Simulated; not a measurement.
C3H10SSi (`CCS[SiH2]C`) at its PBE0-D4/def2-TZVP geometry, where that method's forces vanish. The species carries charge 0 and has multiplicity 1.

```xyz
15

C     2.1244    0.5705   -1.6103
C     1.1391    0.1660   -0.5329
S    -0.3776    1.1740   -0.6780
Si   -1.4073    0.5491    1.0779
C    -1.8990   -1.2526    1.0413
H     3.0331   -0.0323   -1.5364
H     2.4017    1.6219   -1.5123
H     1.6992    0.4244   -2.6055
H     0.8757   -0.8888   -0.6316
H     1.5678    0.3205    0.4600
H    -0.5458    0.7964    2.2690
H    -2.6060    1.4248    1.1460
H    -2.4466   -1.5141    1.9510
H    -2.5376   -1.4599    0.1802
H    -1.0211   -1.8999    0.9814
```

Task: What forces (eV/Å) does r2SCAN-D4/def2-TZVPP give on these atoms? (Estimate.)

Result: The calculation gave: 
```
C1   0.094  0.041 -0.107
C2   0.107 -0.153  0.100
S3  -0.158  0.139 -0.052
Si4 -0.027  0.026  0.033
C5  -0.002  0.000  0.004
H6  -0.017  0.008  0.001
H7  -0.008 -0.023 -0.003
H8   0.008  0.005  0.022
H9   0.002  0.003  0.004
H10 -0.002 -0.005 -0.003
H11 -0.015 -0.006 -0.010
H12  0.019 -0.017  0.005
H13  0.011 -0.010 -0.020
H14  0.013 -0.010  0.022
H15 -0.027  0.001  0.002
```

Wall times of runs on this molecule (15 atoms): PBE0-D4/def2-TZVPP single point, 2.7 s; r2SCAN-D4/def2-TZVPP single point, 2.8 s; PBE0-D4/def2-TZVP relaxation, 17 s. They ran on one NVIDIA H100 GPU, with 2 threads of AMD EPYC 7R13. The hosts and some GPUs were shared, and the program was a development build.
